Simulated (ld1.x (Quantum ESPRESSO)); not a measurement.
# Logarithmic derivatives: bismuth (Bi), ultrasoft

- Element: Bi (Z = 83)
- Generator: ld1.x (Quantum ESPRESSO) 7.5
- Type: ultrasoft
- Functional: PBE
- Relativity: fully relativistic
- Frozen core: [Xe] 4f14 5d10
- Valence charge: 5
- Reference configuration: 6s2 6p2.5 (charge +0.5)
- Partial waves: 6s (bound): rcut 2.05, rcutus 2.25 bohr; 6s channel at 0.4 Ry: rcut 2.05, rcutus 2.25 bohr; 6p (bound): rcut 1.65, rcutus 2.10 bohr; 6p channel at -0.1 Ry: rcut 1.65, rcutus 2.10 bohr; 6d channel at -0.15 Ry: rc 1.95 bohr
- Local potential: the d channel
- Core correction: a·sin(br)/r model core inside 1.70 bohr
- Augmentation charge: built from norm-conserving waves at rcut, not smoothed further

Open shells are filled in proportion to 2j + 1 (rel_dist='average').

The phase is arctan(r·u′/u) with u = r·R(r), unwrapped; energies in Ry, scanned from -3 to 5 Ry. A pole is an energy at which the radial function vanishes at the test radius. The pseudo phase is shifted by a multiple of π to meet the all-electron one at the reference energy, and phase errors are pseudo minus all-electron; the curves can meet again beyond the range given. Levels narrower than the energy grid can be missing from the lists of poles.

```
channel  radius (bohr)  reference energy (Ry)  poles, all-electron  poles, pseudo  unbroken range about the reference energy with phases within 0.05 rad  phase error 1 Ry above the reference energy (rad)
      s           2.46                  -1.33                 0.24           0.24                                                              below 3.1                                             +0.000
   p1/2           2.46                  -0.69                 1.60           1.59                                                              below 4.2                                             -0.000
   p3/2           2.46                  -0.54                 2.45           2.55                                                              below 5.0                                             +0.001
   d3/2           2.46                  -0.15                -2.25           none                                                            -1.3 to 0.0                                             +0.289
   d5/2           2.46                  -0.15                -2.00           none                                                            -0.8 to 0.4                                             +0.177
```

Note: ghost states, extra bound levels that the all-electron valence spectrum of the same l lacks: p1/2 at -559.8 eV, p3/2 at -431.6 eV (s not tested). A true bound ghost makes a file unfit for plane-wave use. Its overlap operator is not positive definite in a basis up to 400 Ry (lowest eigenvalue s -0.71), so the file is unfit for use: the generalised eigenproblem breaks down once the basis is large enough, and its test numbers describe a broken file.

Phases in the d3/2 channel:

```json
{"E (Ry)": "-3.00", "all-electron": "1.219", "pseudo": "-1.796"}
{"E (Ry)": "-2.52", "all-electron": "-0.136", "pseudo": "-1.811"}
{"E (Ry)": "-2.04", "all-electron": "-1.684", "pseudo": "-1.829"}
{"E (Ry)": "-1.56", "all-electron": "-1.780", "pseudo": "-1.850"}
{"E (Ry)": "-1.08", "all-electron": "-1.838", "pseudo": "-1.876"}
{"E (Ry)": "-0.60", "all-electron": "-1.899", "pseudo": "-1.909"}
{"E (Ry)": "-0.12", "all-electron": "-1.981", "pseudo": "-1.951"}
{"E (Ry)": "0.36", "all-electron": "-2.114", "pseudo": "-2.008"}
{"E (Ry)": "0.84", "all-electron": "-2.372", "pseudo": "-2.089"}
{"E (Ry)": "1.32", "all-electron": "-2.947", "pseudo": "-2.208"}
{"E (Ry)": "1.80", "all-electron": "-3.757", "pseudo": "-2.397"}
{"E (Ry)": "2.28", "all-electron": "-4.209", "pseudo": "-2.708"}
{"E (Ry)": "2.76", "all-electron": "-4.414", "pseudo": "-3.167"}
{"E (Ry)": "3.24", "all-electron": "-4.524", "pseudo": "-3.645"}
{"E (Ry)": "3.72", "all-electron": "-4.593", "pseudo": "-3.982"}
{"E (Ry)": "4.20", "all-electron": "-4.642", "pseudo": "-4.189"}
{"E (Ry)": "4.68", "all-electron": "-4.679", "pseudo": "-4.318"}
```

The calculation behind this needed 1.2 s of wall time on one thread (processor not recorded).
